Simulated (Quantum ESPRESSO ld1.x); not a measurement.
Results of a calculation; reference values are marked as such.
Fr62+, configuration [Ar] 3d7. Code: ld1.x of Quantum ESPRESSO 7.5. Model: non-relativistic Kohn-Sham, LDA (Slater exchange, VWN5 correlation), spin-unpolarised, spherical densities, point nucleus; relativity is left out, which matters for an element this heavy.

Unscreened Slater integrals over Kohn-Sham orbitals (cm^-1). Empty in this configuration: 4p, 4s.

F0(4p,4p): 609270
F2(4p,4p): 315030
F0(4p,4s): 602310
G1(4p,4s): 399430
F0(4p,3d): 770930
F2(4p,3d): 228170
G1(4p,3d): 73376
G3(4p,3d): 74885
F0(4p,3p): 750200
F2(4p,3p): 249600
G0(4p,3p): 66833
G2(4p,3p): 81083
F0(4p,3s): 739510
G1(4p,3s): 66047
F0(4s,4s): 596200
F0(4s,3d): 753390
G2(4s,3d): 68561
F0(4s,3p): 734120
G1(4s,3p): 77773
F0(4s,3s): 725290
G0(4s,3s): 58502
F0(3d,3d): 1386600
F2(3d,3d): 719450
F4(3d,3d): 466030
F0(3d,3p): 1261500
F2(3d,3p): 601680
G1(3d,3p): 617350
G3(3d,3p): 419520
F0(3d,3s): 1216500
G2(3d,3s): 434160
F0(3p,3p): 1188700
F2(3p,3p): 599350
F0(3p,3s): 1151600
G1(3p,3s): 732770
F0(3s,3s): 1121600

Derived for the open shells (J is the average intra-shell exchange parameter used in DFT+U). 3d: Racah B = F2/49 - 5 F4/441 = 9399 cm^-1, C = 35 F4/441 = 36990 cm^-1, C/B = 3.94, F4/F2 = 0.648, J = (F2 + F4)/14 = 84680 cm^-1.

Cost: the calculation behind this took 0.87 s of wall time on one thread (processor not recorded).
